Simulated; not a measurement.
Born–Oppenheimer molecular dynamics of C₂H₆FNOSi (12 atoms, charge 0, multiplicity 1). It starts from a relaxed structure.

Level of theory: UKS PBE/STO-3G.

```json
{
 "ensemble": "NVT, Langevin thermostat",
 "time step": "0.5 fs",
 "steps asked": "71",
 "set temperature": "300 K",
 "friction": "0.001 /fs",
 "seed": "424643"
}
```

First frame:

```xyz
12
Properties=species:S:1:pos:R:3
C -0.854 -0.582 -0.552
C -0.042 0.021 0.599
N 0.619 -0.857 1.498
O 0.078 1.334 0.779
Si 0.917 2.019 -0.848
F -0.347 1.558 -1.911
H -1.930 -0.602 -0.290
H -0.517 -1.602 -0.810
H -0.721 0.198 -1.400
H 0.230 -1.826 1.608
H 0.974 -0.431 2.391
H 1.670 0.715 -1.031
```

(1) What does the run give?

(2) What happens to the structure?

(3) How do temperature and energy run in time?

Results:

(1) All steps were run.

| Property | Result |
| --- | --- |
| steps done | 71 |
| time covered | 35.5 fs |
| mean temperature over the second half | 138 K |
| spread of the potential energy over the second half | 5.1 meV per atom |
| mean potential energy of the second half above the start | 21.3 meV per atom |

The mean temperature of the second half is 54 % below the set value. A run of 0.035 ps of so small a system gives no equilibrium averages. Limits of this set-up: minimal basis.

(2) The same pairs are bonded in the first frame and the last. Pairs count as bonded within 1.25 times the sum of covalent radii (0.12 Å more for H–H). Another seed would give other details.

(3) 
```json
{"time (fs)": "0.0", "T (K)": "275", "potential energy less start (eV)": "0.000"}
{"time (fs)": "1.0", "T (K)": "264", "potential energy less start (eV)": "0.023"}
{"time (fs)": "2.0", "T (K)": "225", "potential energy less start (eV)": "0.078"}
{"time (fs)": "3.0", "T (K)": "196", "potential energy less start (eV)": "0.135"}
{"time (fs)": "4.0", "T (K)": "167", "potential energy less start (eV)": "0.177"}
{"time (fs)": "5.0", "T (K)": "148", "potential energy less start (eV)": "0.204"}
{"time (fs)": "6.0", "T (K)": "137", "potential energy less start (eV)": "0.222"}
{"time (fs)": "7.0", "T (K)": "135", "potential energy less start (eV)": "0.225"}
{"time (fs)": "8.0", "T (K)": "144", "potential energy less start (eV)": "0.214"}
{"time (fs)": "9.0", "T (K)": "156", "potential energy less start (eV)": "0.199"}
{"time (fs)": "10.0", "T (K)": "163", "potential energy less start (eV)": "0.192"}
{"time (fs)": "11.0", "T (K)": "157", "potential energy less start (eV)": "0.191"}
{"time (fs)": "12.0", "T (K)": "156", "potential energy less start (eV)": "0.189"}
{"time (fs)": "13.0", "T (K)": "155", "potential energy less start (eV)": "0.184"}
{"time (fs)": "14.0", "T (K)": "160", "potential energy less start (eV)": "0.183"}
{"time (fs)": "15.0", "T (K)": "164", "potential energy less start (eV)": "0.190"}
{"time (fs)": "16.0", "T (K)": "162", "potential energy less start (eV)": "0.192"}
{"time (fs)": "17.0", "T (K)": "172", "potential energy less start (eV)": "0.176"}
{"time (fs)": "18.0", "T (K)": "194", "potential energy less start (eV)": "0.155"}
{"time (fs)": "19.0", "T (K)": "200", "potential energy less start (eV)": "0.151"}
{"time (fs)": "20.0", "T (K)": "191", "potential energy less start (eV)": "0.166"}
{"time (fs)": "21.0", "T (K)": "182", "potential energy less start (eV)": "0.188"}
{"time (fs)": "22.0", "T (K)": "166", "potential energy less start (eV)": "0.210"}
{"time (fs)": "23.0", "T (K)": "147", "potential energy less start (eV)": "0.237"}
{"time (fs)": "24.0", "T (K)": "122", "potential energy less start (eV)": "0.281"}
{"time (fs)": "25.0", "T (K)": "92", "potential energy less start (eV)": "0.329"}
{"time (fs)": "26.0", "T (K)": "75", "potential energy less start (eV)": "0.356"}
{"time (fs)": "27.0", "T (K)": "81", "potential energy less start (eV)": "0.352"}
{"time (fs)": "28.0", "T (K)": "97", "potential energy less start (eV)": "0.327"}
{"time (fs)": "29.0", "T (K)": "116", "potential energy less start (eV)": "0.293"}
{"time (fs)": "30.0", "T (K)": "136", "potential energy less start (eV)": "0.265"}
{"time (fs)": "31.0", "T (K)": "140", "potential energy less start (eV)": "0.253"}
{"time (fs)": "32.0", "T (K)": "136", "potential energy less start (eV)": "0.259"}
{"time (fs)": "33.0", "T (K)": "132", "potential energy less start (eV)": "0.267"}
{"time (fs)": "34.0", "T (K)": "140", "potential energy less start (eV)": "0.262"}
{"time (fs)": "35.0", "T (K)": "153", "potential energy less start (eV)": "0.241"}
```

Run time: 5.5 min on 1 CPU thread of a shared host.
